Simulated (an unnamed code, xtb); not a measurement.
Final energies of C2H6F2Si (drawn as C[SiH2]C(F)F), multiplicity 1 in kcal/mol relative to the start "force-field geometry of the drawing", each level at its own relaxed geometry (xtb for GFN2-xTB, else the unnamed code in def2-TZVP; the unnamed code runs restricted). A few starts can't show that the lowest structure is among them.

The structure taken as zero, at PBE0/def2-TZVP:

```xyz
11

C     -1.5421    -0.0477     0.3380
Si    -0.0304    -0.4002    -0.6908
C      1.5187     0.3376     0.1746
F      1.3667     1.6884     0.3401
F      1.6629    -0.2047     1.4238
H     -1.4425    -0.4939     1.3296
H     -2.4367    -0.4585    -0.1351
H     -1.6807     1.0287     0.4580
H     -0.1041     0.2249    -2.0379
H      0.2216    -1.8573    -0.8459
H      2.4667     0.1830    -0.3545
```
Charge 0, spin multiplicity 1.

```tsv
start	ends at PBE0 as	GFN2-xTB	PBE	PBE0
force-field geometry of the drawing	same bonds (Cs)	0.0	0.0	0.0
torsions set: C1-Si2-C3-F4 = 60 deg, H6-C1-Si2-C3 = -120 deg	same bonds (C1); against the zero: another conformation, C–Si–C–F torsions 58/176° against 59°	0.0	0.4	0.4
```
